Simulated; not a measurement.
Reactions of C$_{3}$H$_{8}$Cl$_{3}$NSn, SMILES `CC(C)[NH][Sn]([Cl])([Cl])[Cl]`.

Computed with an electronic-structure code on PBE0-D4/def2-TZVP structures; ΔE is electronic, products minus reactants. CBS: MP2 limit from def2 TZ/QZ plus the TZ coupled-cluster correction, frozen cores. This one scheme is used for every species. def2 core potentials past Kr. For Ga, Ge, Sn, Zr outer-core shells are correlated without core-valence functions, which leaves a few kJ/mol of doubt a bond. Scalar relativity is left out up to krypton. One conformer a species, not always the lowest.

```csv
reaction,CCSD(T)/CBS(def2) (kJ/mol)
`CC(C)[NH][Sn]([Cl])([Cl])[Cl]` + `N#[C][GaH][F]` → `N#[C][Sn]([Cl])([Cl])[Cl]` + `CC(C)[NH][GaH][F]`,3
`CC(C)[NH][Sn]([Cl])([Cl])[Cl]` + H₂S → `[SH][Sn]([Cl])([Cl])[Cl]` + `CC(C)N`,-43
`CC(C)[NH][Sn]([Cl])([Cl])[Cl]` + CH₃NH₂ → `CNC(C)C` + `[NH2][Sn]([Cl])([Cl])[Cl]`,2
`CC(C)[NH][Sn]([Cl])([Cl])[Cl]` + `[OH][GeH2][F]` → `CC(C)[O][GeH2][F]` + `[NH2][Sn]([Cl])([Cl])[Cl]`,14
`CC(C)[NH][Sn]([Cl])([Cl])[Cl]` + `C[O][Zr]([OH])([NH]C(C)(C)C)[O]C` → `CC(C)(C)[NH][Sn]([Cl])([Cl])[Cl]` + `C[O][Zr]([OH])([NH]C(C)C)[O]C`,?
`CC(C)[NH][Sn]([Cl])([Cl])[Cl]` + `CC(C)[NH][Ge]([Cl])([Cl])[Cl]` → tin tetrachloride + `CC(C)[NH][Ge]([Cl])([Cl])[NH]C(C)C`,?
`CC(C)[NH][Sn]([Cl])([Cl])[Cl]` + NH₃ → `[NH2][Sn]([Cl])([Cl])[Cl]` + `CC(C)N`,13
```

Task: Fill in the missing values. (Best estimate.)

Result: the program gave: `CC(C)[NH][Sn]([Cl])([Cl])[Cl]` + `C[O][Zr]([OH])([NH]C(C)(C)C)[O]C` → `CC(C)(C)[NH][Sn]([Cl])([Cl])[Cl]` + `C[O][Zr]([OH])([NH]C(C)C)[O]C`: -0.1 kJ/mol; `CC(C)[NH][Sn]([Cl])([Cl])[Cl]` + `CC(C)[NH][Ge]([Cl])([Cl])[Cl]` → tin tetrachloride + `CC(C)[NH][Ge]([Cl])([Cl])[NH]C(C)C`: -26.2 kJ/mol.

Largest T1 diagnostic: 0.015, for `C[O][Zr]([OH])([NH]C(C)C)[O]C`.

Wall times of runs on species here (3 to 28 atoms): PBE0-D4/def2-TZVP relaxation (19 runs), 0.6 s to 4.1 min each on 2 to 11 threads, plus one NVIDIA H100 GPU for 8 of the runs; PBE0-D4/def2-TZVP vibrational analysis (13 runs), 2.9 s to 8.9 min each on 2 to 5 threads, plus one NVIDIA H100 GPU for 3 of the runs. They ran on various AMD EPYC and Arm Neoverse processors (where recorded). Some hosts and some GPUs were shared with other jobs. The program was a development build.
